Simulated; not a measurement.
Calculated with an electronic-structure code (gas phase, PBE0-D4/def2-TZVP geometries, no zero-point term in ΔE). CCSD(T)/CBS adds triple-zeta CCSD(T) − MP2 to the extrapolated MP2 energy (def2 sets, frozen cores). This one scheme is used for every species. DFT in def2-TZVPP. B3LYP here is the variant with VWN-RPA as its local correlation; programs differ in this. Each species was taken in one conformer, which may not be the lowest.

Consider the cleavage of the Si–Si bond: `O[SiH2][SiH2][SiH3]` + `O=CO` → `O=CO[SiH2][SiH2]O` + SiH₄.

`O[SiH2][SiH2][SiH3]`:

```xyz
12

O     0.358   -1.706   -2.516
Si   -0.383   -1.203   -1.126
Si    0.802    0.474    0.007
Si   -0.357    1.127    1.931
H     0.560   -1.042   -3.176
H    -0.494   -2.414   -0.275
H    -1.757   -0.689   -1.400
H     2.165   -0.003    0.378
H     0.964    1.660   -0.886
H     0.378    2.191    2.665
H    -1.701    1.646    1.559
H    -0.536   -0.040    2.837
```

`O=CO`:

Z-matrix (Å, degrees):
```
C
O 1 1.194
O 1 1.335 2 125.1
H 1 1.099 2 125.1 3 -180.0
H 3 0.969 1 107.3 2 0.0
```

`O=CO[SiH2][SiH2]O`:

```xyz
12

O     0.056    1.658   -0.945
C    -0.882    1.849   -0.214
O    -1.525    0.914    0.452
Si   -1.069   -0.735    0.271
Si    1.263   -1.015    0.367
O     1.980   -0.515   -1.023
H    -1.301    2.847   -0.025
H    -1.807   -1.375    1.388
H    -1.646   -1.189   -1.021
H     1.756   -0.290    1.574
H     1.568   -2.460    0.530
H     1.608    0.311   -1.354
```

SiH₄:

Z-matrix (Å, degrees):
```
Si
H 1 1.485
H 1 1.485 2 109.5
H 1 1.485 2 109.5 3 -120.0
H 1 1.485 2 109.5 3 120.0
```

| level | ΔE (kJ/mol) | difference from CCSD(T)/CBS |
| --- | --- | --- |
| PBE-D4 | -60.7 | 22.8 |
| PBE0-D4 | -65.5 | 18.0 |
| B3LYP-D4 | -85.3 | -1.8 |
| ωB97X-V | -82.9 | 0.6 |
| B2PLYP | -86.1 | -2.6 |
| r2SCAN | -76.2 | 7.3 |
| B3LYP | -80.9 | 2.6 |
| HF/def2-TZVPP | -99.3 | -15.8 |
| MP2/def2-TZVPP | -88.6 | -5.1 |
| SCS-MP2/def2-TZVPP | -92.1 | -8.6 |
| CCSD/def2-TZVPP | -84.3 | -0.8 |
| HF/def2-QZVPP | -100.8 | -17.3 |
| MP2/def2-QZVPP | -89.3 | -5.8 |
| SCS-MP2/def2-QZVPP | -92.4 | -8.9 |
| HF/CBS(def2) | -101.0 | -17.5 |
| CCSD/CBS(def2) | -84.6 | -1.1 |
| CCSD(T)/CBS | -83.5 | 0 |

Largest T1 diagnostic among the species: 0.016.

From PBE to PBE0 (25 % exact exchange), in def2-TZVPP and without D4, ΔE moves by −5.3 kJ/mol. In def2-TZVPP, CCSD(T) changes the Hartree–Fock value by +16.0 kJ/mol (the triples alone add +1.1 kJ/mol) and MP2 changes it by +10.7 kJ/mol.

CCSD(T)/CBS has its own doubt, a few kJ/mol and more with outer-core shells, so smaller differences from it don't rank the levels.

Wall-clock times of runs on species here (5 to 12 atoms): PBE-D4/def2-TZVPP single point (4 runs), 0.6 to 2.6 s each on 2 to 4 threads, plus one NVIDIA H100 GPU for one of the runs; wB97X-V/def2-TZVPP single point (4 runs), 1.9 to 8.5 s each on 2 to 4 threads, plus one NVIDIA H100 GPU for one of the runs; MP2/def2-QZVPP single point (2 runs), 3.3 to 21 s each on 2 to 4 threads, plus one NVIDIA H100 GPU for one of the runs; CCSD(T)/def2-QZVPP single point (2 runs), 12 s to 8 min each on 2 threads. They ran on various AMD EPYC and Arm Neoverse processors (where recorded). Some hosts and some GPUs were shared with other jobs. The program was a development build.
